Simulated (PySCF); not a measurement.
Species: C₁₀H₁₃N.
Numbering: `[CH3:1][N:2]1[CH2:3][CH2:4][CH2:5][c:6]2[cH:7][cH:8][cH:9][cH:10][c:11]21` (hydrogens: H12, H13, H14 on C1; H15, H16 on C3; H17, H18 on C4; H19, H20 on C5; H21 on C7; H22 on C8; H23 on C9; H24 on C10)

Cartesian coordinates in Å at the PBE0-D3(BJ)/def2-SVP level; atoms count from 1:
```xyz
24
C10H13N angstrom
C     -2.1054   -1.5283    0.0996
N     -1.2517   -0.3767    0.1634
C     -1.8493    0.9123   -0.0987
C     -1.0075    2.0271    0.4926
C      0.3864    1.9939   -0.1100
C      0.9661    0.6029   -0.0894
C      2.3426    0.4136   -0.1933
C      2.9204   -0.8544   -0.2068
C      2.0867   -1.9646   -0.1131
C      0.7085   -1.8090   -0.0052
C      0.1180   -0.5294    0.0204
H     -2.0778   -2.0410   -0.8833
H     -3.1416   -1.2169    0.2895
H     -1.8388   -2.2696    0.8704
H     -1.9843    1.0862   -1.1888
H     -2.8557    0.9194    0.3481
H     -0.9515    1.8843    1.5845
H     -1.4928    2.9984    0.3121
H      0.3411    2.3559   -1.1535
H      1.0585    2.6862    0.4214
H      2.9805    1.2997   -0.2677
H      4.0026   -0.9709   -0.2912
H      2.5079   -2.9731   -0.1274
H      0.0837   -2.6992    0.0598
```

Computed, not measured: TDDFT CAM-B3LYP/def2-SVPD, vertical, gas phase, core orbitals frozen in the response (PySCF).

Transition dipole moments from the ground state, in atomic units and in the frame of the coordinates above (overall signs are arbitrary), for the states with f of 0.002 or more among the lowest 7:

```tsv
state	E (eV)	μx	μy	μz
S1	4.622	0.005	-0.657	-0.005
S2	5.059	0.979	-0.081	0.153
S3	5.520	0.651	0.025	-0.249
S4	5.957	-0.228	-0.086	-0.193
S5	6.067	-0.028	0.069	-0.204
S6	6.410	0.762	0.462	0.154
S7	6.444	1.003	-0.855	0.027
```

Task: What oscillator strength does each state have?

Result: f = (2/3) ΔE |μ|² with ΔE in hartree (27.2114 eV).

```
state  |μ|² (au)  |μ| (D)      f
   S1      0.431     1.67  0.049
   S2      0.989     2.53  0.123
   S3      0.487     1.77  0.066
   S4      0.097     0.79  0.014
   S5      0.047     0.55  0.007
   S6      0.817     2.30  0.128
   S7      1.737     3.35  0.274
```

Task: What angle do the transition dipoles of S2 and S3 make?

Result: |cos θ| = |μa·μb| / (|μa| |μb|) = 0.86, so θ ≈ 31° (taken between 0 and 90°, since the signs are arbitrary).

Task: How is the summed strength of these states shared among x, y and z?

Result: (2/3) Σ ΔE μα² gives 0.434 for x, 0.200 for y and 0.027 for z, 0.661 in all.

Task: What peak molar absorption coefficient would the strongest computed level give as a lone Gaussian band 0.5 eV wide at half height?

Result: ε(max) = 2.175×10⁸ f / FWHM, with the width in cm⁻¹. S7: 2.175×10⁸ × 0.2743 / 4033 ≈ 15000 L mol⁻¹ cm⁻¹.

Hardware: an AMD EPYC with 2 threads, shared host. Cost: 2.8 min wall, 6.2 min CPU, 2.1 GiB resident at most.

One conformer stands for the species.
